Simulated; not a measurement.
Results of a calculation; reference values are marked as such.
Correlation energies from several functionals, in hartree. Species: Rg [Rn] 5f14 6d10 7s1; Ba [Xe] 6s2; Cd44+ [He] 2s2; K [Ar] 4s1. Code: a radial shooting solver on a logarithmic mesh with Libxc functionals. Model: non-relativistic Kohn-Sham, LDA (Slater exchange, Perdew-Wang correlation), spin-polarised, spherical densities, point nucleus. Every spin shell is full or empty, so the densities are truly spherical. Functionals are evaluated on that one density, not self-consistently.

[
 {"functional": "PW92", "Rg": "-12.087", "Ba": "-5.3565", "Cd44+": "-0.51743", "K": "-1.4887"},
 {"functional": "PZ", "Rg": "-12.103", "Ba": "-5.3575", "Cd44+": "-0.51923", "K": "-1.4861"},
 {"functional": "Wigner", "Rg": "-6.0215", "Ba": "-2.9701", "Cd44+": "-0.22255", "K": "-0.94794"},
 {"functional": "PBEsol", "Rg": "-8.1624", "Ba": "-3.4023", "Cd44+": "-0.14266", "K": "-0.84865"},
 {"functional": "LYP", "Rg": "-6.1987", "Ba": "-2.8333", "Cd44+": "-0.14273", "K": "-0.78206"},
 {"functional": "P86", "Rg": "-8.2103", "Ba": "-3.4216", "Cd44+": "-0.36015", "K": "-0.83301"},
 {"functional": "r2SCAN", "Rg": "-7.4024", "Ba": "-3.0382", "Cd44+": "-0.12254", "K": "-0.73016"},
 {"functional": "B95", "Rg": "-9.1893", "Ba": "-3.6878", "Cd44+": "-0.22561", "K": "-0.85383"}
]

Time and hardware: 4 timed runs behind this took 0.1 to 0.54 s of wall time each, on one thread (processor not recorded).
